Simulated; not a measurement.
Q: The mean radii <r> (bohr) of the occupied orbitals of an atom or ion are listed with their occupations. All-electron calculation, non-relativistic Kohn-Sham, LB94 model potential, spin-polarised, spherical densities, point nucleus. Program: a radial shooting solver on a logarithmic mesh with Libxc functionals.

| orbital | occ. | <r> |
|---|---|---|
| 1s down | 1 | 0.01755 |
| 1s up | 1 | 0.01756 |
| 2s up | 1 | 0.07208 |
| 2s down | 1 | 0.07214 |
| 2p up | 3 | 0.06062 |
| 2p down | 1 | 0.06064 |

Name the element and its charge. Open shells, if any, are filled with parallel spins first.

A: Z = 86, radon, charge +78: Rn78+ in [He] 2s2 2p4. The 1s radius gives Z: for a bare nucleus <r> = 1.5/Z, 0.01744 bohr for Z = 86, and screening makes it slightly larger (0.01755 here). The occupations add up to 8, and the charge is Z minus that.

The run behind this took 0.09 s of wall time on one thread (processor not recorded).
